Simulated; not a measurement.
Input:

Input:
```yaml
crystal:
  periodic: [false, false, false]
  atoms:
    - {symbol: Au, position_ang: [-0.00000000, -0.00000000, -1.27682546]}
    - {symbol: Au, position_ang: [0.00000000, 0.00000000, 1.27682546]}
basis:
  gaussian:
    orbitals: def2-TZVPD
hamiltonian:
  xc: {name: PBE0}
magnetization: {spin_polarized: true, initial_magnetization: 2}
```

Task: Which total energy does the run end on?

Result: -271.40494 Eh (PBE0/def2-TZVPD) for the triplet, an excited state of Au2, whose ground state is a singlet. The basis has 86 functions.
